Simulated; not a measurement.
Results of a calculation; reference values are marked as such.
All-electron atom: No+ in [Rn] 5f14 7s1.

Code: a radial shooting solver on a logarithmic mesh with Libxc functionals. Model: scalar-relativistic Kohn-Sham, BLYP, spin-unpolarised, spherical densities, point nucleus.

Energy parts (hartree):
| part | energy |
|---|---|
| total | -36593.6983 |
| kinetic | 45549.9493 |
| electron-nucleus | -94956.2482 |
| Hartree | 13386.0829 |
| exchange-correlation | -573.4822 |

Orbitals (lengths in bohr, moments of r in powers of bohr; <r^-3> diverges for s and p1/2):
orbital	occ.	eigenvalue (hartree)	<r^-3>
1s	2	-5530.549	-
2s	2	-1077.651	-
2p	6	-854.8913	74870
3s	2	-280.7342	-
3p	6	-220.4114	18930
3d	10	-176.9169	1885
4s	2	-75.69467	-
4p	6	-56.11996	5253
4d	10	-39.54501	486.2
4f	14	-22.99720	112.7
5s	2	-17.66979	-
5p	6	-11.36159	1380
5d	10	-5.63369	107.7
6s	2	-2.60611	-
6p	6	-1.19393	194.6
5f	14	-0.46309	13.13
7s	1	-0.36323	-

The highest occupied level is 7s at -9.884 eV. For comparison, the ionisation energy in NIST's Atomic Spectra Database is 12.93 eV (theoretical). In exact Kohn-Sham theory the highest level is minus the ionisation energy, but local and semilocal functionals leave it too shallow, through self-interaction and a potential that decays too fast; potentials with the right tail come closer. Summed over all electrons, <r^2> = 65.03 bohr^2, which gives a Langevin (diamagnetic) susceptibility term of -51.5 x 10^-6 cm^3/mol.

Beside tabulated values, note that spin-unpolarised runs miss the spin-polarisation part of the exchange energy of open shells, and scalar-relativistic runs lack spin-orbit coupling.

Cost: the calculation behind this took 0.23 s on one thread (processor not recorded).
